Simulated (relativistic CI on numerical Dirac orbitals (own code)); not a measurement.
**Slater and spin-orbit integrals, Fr40+**

Method of calculation: Dirac-Coulomb-Breit CI, KLI orbitals optimised for each configuration, model QED, unscaled Slater integrals (own radial code, finite nucleus).

Slater integrals F^k, G^k are unscaled and averaged over j, outside the closed core [Ar] 3d10; ζ comes from projecting the Hamiltonian with its Breit term on Σ l·s of the shell.

- 4s2 4p6 4d10 4f: ζ(4f) = 24877 cm⁻¹; <r>(4f) = 0.3261, <r^2>(4f) = 0.1209 (bohr units).
- 4s2 4p6 4d9 4f2: ζ(4d) = 126240, F^2(4f,4f) = 325250, F^4(4f,4f) = 213190, F^6(4f,4f) = 156300, F^2(4d,4f) = 288520, F^4(4d,4f) = 187480, G^1(4d,4f) = 293640, G^3(4d,4f) = 203290, G^5(4d,4f) = 149600, ζ(4f) = 24682 cm⁻¹; <r>(4d) = 0.3494, <r^2>(4d) = 0.1397, <r>(4f) = 0.3266, <r^2>(4f) = 0.1212 (bohr units).
- 4s2 4p5 4d10 4f2: ζ(4p) = 1.0629e+06, F^2(4f,4f) = 325200, F^4(4f,4f) = 213150, F^6(4f,4f) = 156270, F^2(4p,4f) = 293590, G^2(4p,4f) = 232500, G^4(4p,4f) = 170730, ζ(4f) = 24605 cm⁻¹; <r>(4p) = 0.3457, <r^2>(4p) = 0.1356, <r>(4f) = 0.3266, <r^2>(4f) = 0.1212 (bohr units).

Averages of the first 10 configurations, taken without configuration mixing, which lowers the lowest level and can move excited configurations by several eV; other configurations of the list can lie among them:

```csv
Configuration,Parity,States,Average energy above the lowest level (eV)
4s2 4p6 4d10 4f,odd,14,7.0
4s2 4p6 4d9 4f2,even,910,299.9
4s2 4p6 4d10 5s,even,2,351.7
4s2 4p5 4d10 4f2,odd,546,628.3
4s2 4p6 4d10 5p,odd,6,468.0
4s 4p6 4d10 4f2,even,182,908.6
4s2 4p4 4d10 4f3,odd,5460,1250.6
4s2 4p6 4d10 5d,even,10,605.1
4s2 4p6 4d9 4f 5s,odd,280,641.2
4s2 4p6 4d8 4f2 5s,even,8190,933.9
```

The run behind this took 1.9 s (wall time) on one thread (processor not recorded).
